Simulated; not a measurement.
Reactions of C₂H₆OSiTe, SMILES `CC(=O)[Te][SiH3]`.

Computed with an electronic-structure code on PBE0-D4/def2-TZVP structures; ΔE is electronic, products minus reactants. CCSD(T)/CBS is the MP2 limit (def2-TZVPP, def2-QZVPP) plus CCSD(T) − MP2 in def2-TZVPP, frozen cores. This one scheme is used for every species. Triplets are unrestricted, without spin–orbit coupling. Elements past krypton have def2 core potentials. For Te outer-core shells are correlated without core-valence functions, which leaves a few kJ/mol of doubt a bond. One conformer a species, not always the lowest.

```tsv
reaction	CCSD(T)/CBS(def2) (eV)
`CC(=O)[Te][SiH3]` + `C=N` → `N=C[Te][SiH3]` + `CC=O`	?
`CC(=O)[Te][SiH3]` + `ClCCl` → `[SiH3][Te]CCl` + `CC(=O)Cl`	-0.22
`CC(=O)[Te][SiH3]` + `C[SiH3]` → `C[SiH2][Te][SiH3]` + `CC=O`	-0.76
`CC(=O)[Te][SiH3]` + `OB(O)Cl` → `OB(O)[Te][SiH3]` + `CC(=O)Cl`	?
`CC(=O)[Te][SiH3]` + H₂ → `O=C[Te][SiH3]` + CH₄	-0.36
`CC(=O)[Te][SiH3]` + `C=O` → `O=C[Te][SiH3]` + `CC=O`	-0.02
`CC(=O)[Te][SiH3]` + `CCF` → `CC[Te][SiH3]` + `CC(=O)F`	-0.56
`CC(=O)[Te][SiH3]` → `[SiH3]O/C=C\[TeH]`	0.46
`CC(=O)[Te][SiH3]` + `BNC` → `BN(C)C` + `O=C[Te][SiH3]`	0.56
`CC(=O)[Te][SiH3]` → `O=C[Te][SiH3]` + `[CH2]` (triplet)	?
```

Fill in the missing values. (Estimate.)

Computed: `CC(=O)[Te][SiH3]` + `C=N` → `N=C[Te][SiH3]` + `CC=O`: +0.18 eV; `CC(=O)[Te][SiH3]` + `OB(O)Cl` → `OB(O)[Te][SiH3]` + `CC(=O)Cl`: +0.51 eV; `CC(=O)[Te][SiH3]` → `O=C[Te][SiH3]` + `[CH2]` (triplet): +4.85 eV.

Largest T1 diagnostic: 0.016, for `O=C[Te][SiH3]`.

Wall times of runs on species here (2 to 12 atoms): PBE0-D4/def2-TZVPP single point (22 runs), 0.05 to 10 s each; PBE0-D4/def2-TZVP relaxation (22 runs), 0.15 s to 2.9 min each; CCSD(T)/def2-TZVPP single point (22 runs), 0.1 s to 7.5 min each; PBE0-D4/def2-TZVP vibrational analysis (18 runs), 0.15 s to 5.2 min each. They ran on 2 to 4 threads of various AMD EPYC, Arm Neoverse and Intel Xeon processors (where recorded). Some hosts were shared, and the program was a development build.
